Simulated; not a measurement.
The numbers below are computed, except where a source is named.
Species: Cm9+. Configuration: [Hg] 5f5 6p2. Code: a radial shooting solver on a logarithmic mesh with Libxc functionals. Model: Dirac Kohn-Sham, exchange-only PBE, spin-unpolarised, spherical densities, finite nucleus; open shells fill j = l - 1/2 first; Fermi nuclear charge, rms radius 5.8153 fm.

Radial electron density D(r) = 4 pi r^2 rho(r):

```
   r/bohr * D(r) (the largest magnitude, 184, reaches the edge; | marks zero)
 0.001429 |            *
 0.001905 |                 *
 0.002562 |                        *
 0.003417 |                               *
 0.004557 |                                      *
 0.006078 |                                           *
 0.008106 |                                             *
  0.01081 |                                           *
  0.01442 |                                        *
  0.01923 |                                       *
  0.02565 |                                              *
  0.03421 |                                                      *
  0.04563 |                                                      *
  0.06135 |                                              *
  0.08183 |                                               *
   0.1091 |                                                      *
   0.1456 |                                             *
   0.1942 |                                  *
    0.259 |                                       *
   0.3454 |                               *
   0.4606 |                *
   0.6144 |            *
   0.8195 |         *
    1.102 |    *
    1.469 | *
     1.96 *
    2.614 *
    3.486 *
```

D(r) has 4 maxima, at r = 0.00811, 0.0395, 0.111, 0.272 bohr, and minima at 0.0171, 0.0697, 0.196 bohr, inside which lie 2.10, 10.86, 30.25 electrons.

Timing: the run behind this needed 0.16 s of wall time on one thread (processor not recorded).
